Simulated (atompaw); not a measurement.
Which change was made? (Cm, PAW (atompaw))

| Property | Result |
| --- | --- |
| Element | curium (Cm) |
| Generator | atompaw 4.2.0.5 |
| Type | PAW |
| Functional | PBE |
| Relativity | scalar-relativistic |
| Frozen core | [Rn] |
| Valence charge | 10 |
| Reference configuration | 5f7 6d1 7s1.5 7p0 (charge +0.5) |
| Partial waves | 7s (bound): rc 3.00 bohr; 7s channel at 0.45 Ry: rc 3.00 bohr; 7p (bound, empty): rc 3.00 bohr; 7p channel at 1.3 Ry: rc 3.00 bohr; 6d (bound): rc 3.00 bohr; 6d channel at -0.05 Ry: rc 3.00 bohr; 5f (bound): rc 1.80 bohr; 5f channel at 0.25 Ry: rc 1.80 bohr |
| Local potential | vpsmatchnc scheme with l = 4 at 0 Ry, radius 2.25 bohr |
| Core correction | smooth core density matched at 2.50 bohr |
| Augmentation charge | sinc compensation charge, radius 2.40 bohr; PAW radius 3.00 bohr; waves and projectors: custom polynom2 7 10 vanderbiltortho |

Cutoffs, loose and tight: the cutoffs (Ry, on a coarse ladder) from which the occupation-weighted sum of valence levels, in a spherical-Bessel basis at the reference potential, stays within 10 and 1 mRy of its value at 400 Ry. They see the waves, projectors and local potential, not the compensation charge or the core.

The base gives: outcome: generated; cutoff, loose: 140 Ry; cutoff, tight: 300 Ry; bound ghosts: s, p.

Q: After one change the result is: outcome: generated; cutoff, loose: 25 Ry; cutoff, tight: 110 Ry; bound ghosts: s, p. Which change was it?
A. all radii scaled by about 1.14 (s 3.42, p 3.42, d 3.42, f 2.06 bohr); local potential vpsmatchnc scheme with l = 4 at 0 Ry, radius 2.56 bohr; augmentation sinc compensation charge, radius 2.74 bohr; PAW radius 3.42 bohr; waves and projectors: custom polynom2 7 10 vanderbiltortho; core correction smooth core density matched at 2.86 bohr
B. all radii scaled by about 0.95 (s 2.86, p 2.86, d 2.86, f 1.72 bohr); local potential vpsmatchnc scheme with l = 4 at 0 Ry, radius 2.14 bohr; augmentation sinc compensation charge, radius 2.28 bohr; PAW radius 2.86 bohr; waves and projectors: custom polynom2 7 10 vanderbiltortho; core correction smooth core density matched at 2.38 bohr
C. all radii scaled by about 0.82 (s 2.46, p 2.46, d 2.46, f 1.48 bohr); local potential vpsmatchnc scheme with l = 4 at 0 Ry, radius 1.84 bohr; augmentation sinc compensation charge, radius 1.96 bohr; PAW radius 2.46 bohr; waves and projectors: custom polynom2 7 10 vanderbiltortho; core correction smooth core density matched at 2.04 bohr

A: A. The others give: all radii scaled by about 0.95 (s 2.86, p 2.86, d 2.86, f 1.72 bohr); local potential vpsmatchnc scheme with l = 4 at 0 Ry, radius 2.14 bohr; augmentation sinc compensation charge, radius 2.28 bohr; PAW radius 2.86 bohr; waves and projectors: custom polynom2 7 10 vanderbiltortho; core correction smooth core density matched at 2.38 bohr → outcome: generated; cutoff, loose: 200 Ry; cutoff, tight: over 300 Ry; bound ghosts: s, p | all radii scaled by about 0.82 (s 2.46, p 2.46, d 2.46, f 1.48 bohr); local potential vpsmatchnc scheme with l = 4 at 0 Ry, radius 1.84 bohr; augmentation sinc compensation charge, radius 1.96 bohr; PAW radius 2.46 bohr; waves and projectors: custom polynom2 7 10 vanderbiltortho; core correction smooth core density matched at 2.04 bohr → outcome: generated; cutoff, loose: over 300 Ry; cutoff, tight: over 300 Ry; bound ghosts: s, p, d.

Run times: 4 timed runs behind this took 15 to 17 s of wall time each, on one thread (processor not recorded).
